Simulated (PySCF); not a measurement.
AlAs2FH4, SMILES [F][Al]([AsH2])[AsH2]. Heavy atoms are numbered as in [Al:1]([AsH2:2])([AsH2:5])[F:8]. Hydrogens are named by the atom that carries them.

Geometry optimised at ωB97X-D3(BJ)/def2-SVP. The structure was generated by enumeration; whether it is a known compound was not checked.

The numbers are results of PySCF with PBE/def2-TZVP, not measurements.

ESP charges are fitted to the potential on shells at 1.4 to 2.0 van der Waals radii. Atomic charges (e), one atom of each kind:

| atom | IAO | Mulliken | ESP fit | meta-Löwdin |
|---|---|---|---|---|
| Al1 | 0.84 | 0.48 | ___ | 0.78 |
| As2 (AsH2) | -0.16 | -0.24 | ___ | -0.19 |
| H on As2 | 0.01 | 0.08 | ___ | 0.03 |
| F8 | -0.54 | -0.31 | ___ | -0.51 |

**Question.** What belongs in the gaps? (The exact figures need the calculation; the answer reports its results.)

**Answer.** 
- Al1, ESP fit: 0.58
- As2 (AsH2), ESP fit: -0.20
- H on As2, ESP fit: 0.05
- F8, ESP fit: -0.34
